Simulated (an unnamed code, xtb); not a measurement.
## C2H2FGa: which of two isomers lies lower

We compare a, `C#[C][GaH][F]`, a singlet, with b, `C=[C](F)[Ga]`, a singlet. Both are isolated molecules in the gas phase, relaxed with B3LYP/6-31G*.

a (Å):

```yaml
atoms:
  - { symbol: C, position_ang: [-0.4680, -0.5868, 0.8066] }
  - { symbol: C, position_ang: [-0.8595, -0.5883, 1.9579] }
  - { symbol: F, position_ang: [-0.5785, 0.5506, -2.0582] }
  - { symbol: Ga, position_ang: [0.1762, -0.6208, -0.9858] }
  - { symbol: H, position_ang: [1.2677, -1.5374, -1.6152] }
  - { symbol: H, position_ang: [-1.2089, -0.5832, 2.9676] }
```

b (Å):

```tsv
atom	x (Å)	y (Å)	z (Å)
C	-1.4412	0.1726	-0.0193
C	-1.5790	0.9611	1.0540
F	-2.7797	1.6068	1.2147
Ga	-0.0923	1.2628	2.4805
H	-0.5066	-0.3575	-0.1855
H	-2.2333	0.0294	-0.7532
```

Question: Estimate E(b) − E(a) at the level CCSD(T)/def2-TZVP.

Answer: Calculated at CCSD(T)/def2-TZVP: E(b) − E(a) = +22.1 kcal/mol, so structure a lies lower.

Level by level:

| level | geometry | E(b) − E(a) (kcal/mol) | departure from the last row (kcal/mol) | job, with rough time for the two |
| --- | --- | --- | --- | --- |
| B3LYP/6-31G* | B3LYP/6-31G* | +6.2 | −16.0 | optimisation, 1.9 min |
| HF/def2-TZVP | B3LYP/6-31G* | +21.3 | −0.9 | part of the CCSD(T) run |
| MP2/def2-TZVP | B3LYP/6-31G* | +28.6 | +6.5 | part of the CCSD(T) run |
| CCSD(T)/def2-TZVP | B3LYP/6-31G* | +22.1 |  | single point, 3.2 min |

As drawn, b has 1 C=C, 1 C–F, 1 C–H in place of 1 C≡C, 1 F–Ga, 1 Ga–H.

None of the levels shown reverses the order. The largest departure from CCSD(T)/def2-TZVP is that of B3LYP/6-31G*, 16.0 kcal/mol. Levels run at GFN2-xTB geometries aren't shown.

With harmonic frequencies from B3LYP/6-31G* (ideal gas, rigid rotor, one conformer each, 1000 K, 1 atm): on the last row, ΔE + ΔZPE = +25.5, ΔH = +23.8, ΔG = +26.9 kcal/mol.

The correlated steps freeze 12 core orbitals; the filled d shell of Ga is correlated, in a basis made for valence electrons. Programs: unnamed code; the last row on 1 thread of Intel(R) Xeon(R) Processor @ 2.50GHz (Skylake/Cascade Lake) on a shared host.

Timing: 12 timed runs behind this (inputs of 6 atoms), on one thread of Intel Xeon at 2.5 GHz (Skylake/Cascade Lake). The machines were shared, so the times are rough. The unnamed code was a development build.
